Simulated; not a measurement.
A set of 12 reactions (ligand exchange), with CCSD(T)/CBS values in kJ/mol:

| reaction | ΔE |
| --- | --- |
| `C[CH2][AlH][SeH]` + `N[SiH3]` → `[SiH3][NH][AlH][SeH]` + `CC` | -116.8 |
| `[OH][GeH]([OH])[O][SiH3]` + CH₃OH → `C[O][GeH]([OH])[OH]` + `O[SiH3]` | 16.1 |
| `CCB[SeH]` + `N[SiH3]` → `[SiH3]NB[SeH]` + `CC` | -115.0 |
| `CS[SiH](O)O` + `O[Si](F)(F)F` → `O[SiH](O)O[Si](F)(F)F` + CH₃SH | -72.2 |
| `[F][Sn][Br]` + CH₃SH → `C[S][Sn][F]` + HBr | 47.3 |
| `[CH3][GeH]([F])[Cl]` + CH₃SH → `C[S][GeH]([CH3])[Cl]` + H–F | 16.3 |
| `[SiH3][CH2][SbH2]` + HI → `[SbH2][I]` + `C[SiH3]` | -108.0 |
| `F[Si](F)(Cl)[NH][GeH2][Cl]` + `S[SiH2]Cl` → `F[Si](F)(Cl)S[SiH2]Cl` + `[NH2][GeH2][Cl]` | 20.6 |
| `CB(C)CS` + `C=C=N` → `C=C=NB(C)C` + CH₃SH | -99.1 |
| `C=C[O][AlH][SnH3]` + H–F → `C=C[O][AlH][F]` + `[SnH4]` | -134.8 |
| `C[O][AlH][CH2]F` + H₂S → `C[O][AlH][SH]` + `CF` | -140.9 |
| `CB(C)OC=O` + H–F → `CB(C)F` + `O=CO` | -39.4 |

Isolated molecules relaxed with PBE0-D4/def2-TZVP; ΔE leaves out vibrations. CCSD(T)/CBS is the MP2 limit (def2-TZVPP, def2-QZVPP) plus CCSD(T) − MP2 in def2-TZVPP, frozen cores. This one scheme is used for every species. DFT in def2-TZVPP. B3LYP here is the variant with VWN-RPA as its local correlation; programs differ in this. def2 core potentials past Kr. For Br, Ge, I, Sb, Se, Sn outer-core shells are correlated without core-valence functions, which leaves a few kJ/mol of doubt a bond. Scalar relativity is left out up to krypton. One conformer a species, not always the lowest. Close contacts that the SMILES don't draw, and that count in the energies: S···B 2.35 Å in `CB(C)CS`.

(1) Give the mean, mean absolute and largest difference (level minus CCSD(T)/CBS, kJ/mol) for: PBE-D4, B3LYP-D4, ωB97X-V, ωB97M-V, B2PLYP, PBE, B3LYP, HF/def2-TZVPP, MP2/def2-TZVPP, SCS-MP2/def2-TZVPP, MP2/def2-QZVPP, SCS-MP2/def2-QZVPP, HF/CBS(def2), MP2/CBS(def2). (Best estimate.)

The largest T1 diagnostic in the set is 0.016, for `O=CO` (customary mark 0.02).

CCSD(T)/CBS is a level of theory with its own doubt, and the functionals carry their triple-zeta basis error, so these figures describe this set and don't rank the functionals.

Answers

(1) The program gave:
```json
{"level": "PBE-D4", "mean": "0.3", "mean absolute": "7.0", "largest": "17.4"}
{"level": "B3LYP-D4", "mean": "-3.1", "mean absolute": "5.3", "largest": "-12.1"}
{"level": "ωB97X-V", "mean": "-0.1", "mean absolute": "4.5", "largest": "14.6"}
{"level": "ωB97M-V", "mean": "-0.2", "mean absolute": "4.2", "largest": "-11.7"}
{"level": "B2PLYP", "mean": "-3.1", "mean absolute": "6.4", "largest": "-15.4"}
{"level": "PBE", "mean": "-0.1", "mean absolute": "8.5", "largest": "17.2"}
{"level": "B3LYP", "mean": "-3.6", "mean absolute": "9.6", "largest": "22.4"}
{"level": "HF/def2-TZVPP", "mean": "-5.6", "mean absolute": "17.9", "largest": "32.1"}
{"level": "MP2/def2-TZVPP", "mean": "-1.6", "mean absolute": "3.3", "largest": "8.4"}
{"level": "SCS-MP2/def2-TZVPP", "mean": "-1.7", "mean absolute": "4.7", "largest": "-14.6"}
{"level": "MP2/def2-QZVPP", "mean": "-1.7", "mean absolute": "2.6", "largest": "-5.4"}
{"level": "SCS-MP2/def2-QZVPP", "mean": "-1.9", "mean absolute": "3.7", "largest": "-11.8"}
{"level": "HF/CBS(def2)", "mean": "-5.7", "mean absolute": "19.1", "largest": "35.2"}
{"level": "MP2/CBS(def2)", "mean": "-1.8", "mean absolute": "3.1", "largest": "-7.9"}
```

Wall-clock times of runs on species here (2 to 14 atoms): PBE-D4/def2-TZVPP single point (41 runs), 0.2 to 6.5 s each on 2 to 4 threads, plus one NVIDIA H100 GPU for 5 of the runs; B3LYP-D4/def2-TZVPP single point (41 runs), 0.25 to 9 s each on 2 to 4 threads, plus one NVIDIA H100 GPU for 5 of the runs; wB97X-V/def2-TZVPP single point (41 runs), 0.4 to 23 s each on 2 to 4 threads, plus one NVIDIA H100 GPU for 5 of the runs; CCSD(T)/def2-TZVPP single point (41 runs), 0.25 s to 19 min each on 2 to 4 threads, plus one NVIDIA H100 GPU for 6 of the runs; CCSD(T)/def2-QZVPP single point (13 runs), 0.75 s to 8 min each on 2 to 4 threads, plus one NVIDIA H100 GPU for 2 of the runs; PBE0-D4/def2-TZVP vibrational analysis (30 runs), 1.2 s to 3.7 min each on 2 to 4 threads, plus one NVIDIA H100 GPU for 2 of the runs. They ran on various AMD EPYC, Arm Neoverse and Intel Xeon processors (where recorded). Some hosts and some GPUs were shared with other jobs. The program was a development build.
